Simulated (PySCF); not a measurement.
C2H3BBrF. Atoms are numbered in the order given.

```xyz
8

B      0.7026     0.5350     0.0000
F      2.0157     0.4052     0.0000
Br    -0.3265    -1.0901     0.0000
C      0.0543     1.9372     0.0000
C     -1.2687     2.1540     0.0000
H      0.7305     2.8014     0.0000
H     -1.6939     3.1628     0.0000
H     -1.9779     1.3191     0.0000
```
Charge 0, spin multiplicity 1.

Coordinates come from a PBE0-D3(BJ)/def2-SVP optimisation. The structure was generated by enumeration, and PubChem lists no compound with its InChIKey, so it may never have been made. Other conformers were not sampled.

Computed with PBE/def2-TZVP in PySCF.

ESP charges are fitted to the potential on shells at 1.4 to 2.0 van der Waals radii. Atomic charges (e):

| atom | IAO | Mulliken | meta-Löwdin | ESP fit | Löwdin |
|---|---|---|---|---|---|
| B1 | 0.36 | 0.26 | 0.32 | 0.28 | -1.06 |
| F2 | -0.27 | -0.17 | -0.24 | -0.17 | 0.38 |
| Br3 | -0.04 | -0.10 | -0.08 | -0.11 | 0.52 |
| C4 | -0.30 | -0.19 | -0.23 | -0.11 | -0.15 |
| C5 | -0.23 | -0.17 | -0.17 | -0.35 | -0.12 |
| H6 | 0.16 | 0.11 | 0.13 | 0.12 | 0.16 |
| H7 | 0.16 | 0.13 | 0.13 | 0.18 | 0.13 |
| H8 | 0.16 | 0.14 | 0.13 | 0.16 | 0.13 |

Computed Mayer and Wiberg (Löwdin basis) orders of the bonds:
```csv
bond,Mayer,Wiberg
B1–F2,1.27,2.12
B1–Br3,1.28,2.03
B1–C4,1.09,1.28
C4–C5,1.83,2.08
C4–H6,0.93,0.79
C5–H7,0.94,0.89
C5–H8,0.94,0.88
```
